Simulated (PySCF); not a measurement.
A side-by-side comparison of computed properties.

First species: Al(IMe)F3, C5H8AlF3N2.
SMILES: `Cn1cc[n+](C)[c-]1->[Al]([F])([F])[F]`

Second species: C4H6F3O2P.
Numbering: `[O:1]=[P@@:2]([OH:3])([CH:4]1[CH2:5][CH2:6]1)[C:7]([F:8])([F:9])[F:10]` (hydrogens: H11 on O3; H12 on C4; H13, H14 on C5; H15, H16 on C6)

Levels: B3LYP/def2-SVPD for HOMO energy, LUMO energy, HOMO–LUMO gap and static isotropic polarisability; TDDFT B3LYP/def2-SVPD for lowest singlet excitation; TDA B3LYP/def2-SVPD for lowest triplet excitation (Tamm–Dancoff). Geometries: PBE0-D3(BJ)/def2-SVP. All species are isolated and taken at one optimised geometry, non-relativistic unless stated. Electronic properties by PySCF.

Dipoles, sizes and rotational constants follow the conformer. The torsions of the flexible species, by atom-mapped SMILES:
- `[O:1]=[P@@:2]([OH:3])([CH:4]1[CH2:5][CH2:6]1)[C:7]([F:8])([F:9])[F:10]`: O1–P2–C4–C5 -164°, O1–P2–C7–F8 -69°, H–O3–P2–O1 -28°

Values for the first species:

| Item | Value |
| --- | --- |
| HOMO energy | -7.88 eV |
| LUMO energy | -1.05 eV |
| HOMO–LUMO gap | 6.83 eV |
| Lowest singlet excitation | 6.29 eV |
| Lowest triplet excitation (Tamm–Dancoff) | 4.81 eV |
| Static isotropic polarisability | 92.3 au |

Estimate the same properties for the second species, and the change in each.

| property | first | second | second less first |
| --- | --- | --- | --- |
| HOMO energy | -7.88 eV | -8.28 eV | -0.40 eV |
| LUMO energy | -1.05 eV | -0.40 eV | +0.65 eV |
| HOMO–LUMO gap | 6.83 eV | 7.88 eV | +1.05 eV |
| lowest singlet excitation | 6.29 eV | 6.89 eV | +0.60 eV |
| lowest triplet excitation (Tamm–Dancoff) | 4.81 eV | 6.71 eV | +1.90 eV |
| static isotropic polarisability | 92.3 au | 77.4 au | -14.9 au |

On the first: In wavenumbers S1 is 50700 cm⁻¹ (1 eV = 8065.54 cm⁻¹). No computed singlet falls in the visible range (750 to 380 nm, 1.65 to 3.26 eV); S1 lies 3.03 eV above its blue end.

On the second: The principal polarisabilities are 69.7, 75.3 and 87.2 au; their mean is the isotropic value. The polarisability is 11.47 Å³ as a volume (1 au = 0.148185 Å³), or 0.88 au for each of the 88 electrons.

Time and hardware: of two timed runs behind this (TDDFT B3LYP/def2-SVPD; inputs of 16 to 19 atoms), the shorter took 64 s of wall time and the longer 7.4 min, on 1 to 2 threads of Arm Neoverse V1 or Intel Xeon 6975P-C. The hosts were shared with other jobs, which can slow a run.
